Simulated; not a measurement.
Z-matrix (Å, degrees):
```
C
N 1 1.3607
C 2 1.3146 1 118.80
H 3 1.0974 2 116.77 1 180.00
C 3 1.4187 4 119.42 2 180.00
C 5 1.3770 3 118.49 4 -180.00
H 5 1.0920 6 121.50 3 180.00
H 6 1.0935 5 121.16 7 0.00
C 6 1.4192 8 119.30 5 180.00
C 9 1.4209 6 122.98 8 0.00
C 10 1.3767 9 119.84 6 180.00
H 11 1.0926 10 120.17 9 -180.00
H 10 1.0930 11 121.03 12 0.00
C 11 1.4178 12 119.31 10 -180.00
C 14 1.3831 11 121.88 12 180.00
H 14 1.0932 15 119.09 1 180.00
C 15 1.5021 14 122.31 16 0.00
H 17 1.0994 15 111.21 14 0.00
H 17 1.1011 18 108.99 15 122.48
H 17 1.1011 18 108.99 19 115.05
```
Charge 0, spin multiplicity 1.

All values below come from frozen-core CCSD(T)/cc-pVDZ // B3LYP-D3(BJ)/def2-SVP. The restricted HF reference is unstable towards unrestricted orbitals.

The HF energy is -438.41843 Ha. The MP2 correlation energy is -1.46951 Ha.

Q: Estimate the CCSD correlation energy, the (T) correction, the total energy and the T1 diagnostic.

A: 
* **CCSD correlation energy**: -1.52355 Ha
* **(T) correction**: -0.07046 Ha
* **CCSD(T) total energy**: -440.01244 Ha
* **T1 diagnostic**: 0.011
